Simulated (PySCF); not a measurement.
CH11N3Si2, SMILES NC[Si@H](N)[SiH2]N.

Coordinates come from a ωB97X-D3(BJ)/def2-SVP optimisation. The structure was generated by enumeration; whether it is a known compound was not checked. Other conformers were not sampled.

Two levels are set side by side: PBE/def2-TZVP (PySCF) and r2SCAN/def2-TZVP (PySCF). Same geometry, gas phase. Differences are taken from unrounded values.

```tsv
quantity	PBE
orbital gap (eV)	4.23
highest occupied level (eV)	-5.24
lowest empty level (eV)	-1.01
dipole moment (D)	2.04
```

**Question.** These are the PBE values. What does r2SCAN give? (The exact figures need the calculation; the answer reports its results.)

**Answer.** 
```csv
quantity,r2SCAN,PBE minus r2SCAN
orbital gap (eV),4.88,-0.65
highest occupied level (eV),-5.53,0.29
lowest empty level (eV),-0.65,-0.36
dipole moment (D),2.05,-0.01
```

Rough cost on one machine, each run with all the roots and properties that it gave: r2SCAN against PBE about 2 times.
